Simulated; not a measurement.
Task: Neutral radium, configuration [Rn] 7s2 (the NIST ground configuration). Method: Dirac Kohn-Sham, AM05, spin-unpolarised, spherical densities, finite nucleus; Fermi nuclear charge, rms radius 5.7211 fm; computed with a radial shooting solver on a logarithmic mesh with Libxc functionals.

Spin-orbit splittings of the eigenvalues, e(l+1/2) - e(l-1/2), with zeta = 2 splitting/(2l+1) and mean radii in bohr:

shell  occ.  splitting (eV)  zeta (eV)  <r> j=l-1/2  <r> j=l+1/2
2p        6            3071       2048      0.04923      0.05891
3p        6               ?          ?       0.1481       0.1656
3d       10           145.1      58.04       0.1432       0.1484
4p        6           178.2      118.8       0.3431       0.3789
4d       10           33.12      13.25       0.3780       0.3890
4f       14           8.235      2.353       0.3850       0.3907
5p        6           39.29      26.19       0.7678       0.8496
5d       10           5.573      2.229       0.9793        1.011
6p        6           5.685      3.790        1.913        2.174

Estimate the 3p splitting.

Result: 699.0 eV (zeta = 466.0 eV).

The run behind this took 0.23 s of wall time on one thread (processor not recorded).
